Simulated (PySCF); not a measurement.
Computed properties of B(Me)(vinyl)(NH2) (C3H8BN), SMILES C=CB(C)N

B(Me)(vinyl)(NH2) (C3H8BN), SMILES C=CB(C)N. Geometry: B3LYP-D3(BJ)/def2-SVP. This is a generated structure with no PubChem entry under its InChIKey; it may be hypothetical. The values are those of a single conformer. All values are computed for the isolated molecule unless a solvent is named; none is compared with measurement here.

**Structure.** All 33 harmonic modes at B3LYP-D3(BJ)/def2-SVP (PySCF) are real, so it is a minimum. With heavy atoms numbered as in [B:1]([CH3:2])([CH:6]=[CH2:7])[NH2:11], the shortest bond between them is C6–C7 at 1.342 Å and the longest B1–C2 at 1.584 Å.

**Vibrations.** The strongest infrared lines (harmonic, unscaled, degenerate partners summed) lie at 544 cm⁻¹ (138 km/mol, H 77 %, N 20 %), 1600 cm⁻¹ (137 km/mol, H 70 %, N 20 %, B 9 %), 1177 cm⁻¹ (82 km/mol, B 48 %, H 41 %). The softest mode is at 86 cm⁻¹ and the zero-point energy is 69.2 kcal/mol.

**Electronic structure.** B3LYP/def2-TZVP (PySCF) places the frontier levels at -7.16 and -0.71 eV, a gap of 6.45 eV, and gives a dipole moment of 1.28 D and a mean polarisability of 59.8 bohr³. PBE/def2-TZVP (PySCF) at the same geometry gives -6.24 and -1.47 eV, so its gap is 1.68 eV narrower. An orbital gap is neither the optical nor the fundamental gap.

**Excitations.** TDA-CAM-B3LYP/def2-SVPD (PySCF) has S1 at 6.48 eV (191 nm, f = 0.038, weak); the most intense of the 10 singlets computed lies at 6.73 eV (f = 0.25). T1 (TDA) is at 3.97 eV, 2.51 eV under S1. TDA-PBE/def2-SVPD (PySCF) puts S1 at 5.77 eV. No vertical singlet excitation falls in the visible range (under 3.1 eV).

**NMR.** GIAO shifts at HF/pcSseg-1 (PySCF) (non-relativistic, atoms alike by connectivity averaged): ¹³C from 7.8 to 149.9 ppm against TMS; ¹H from 0.7 to 6.5 ppm against TMS; ¹¹B at 30.9 ppm against BF3.
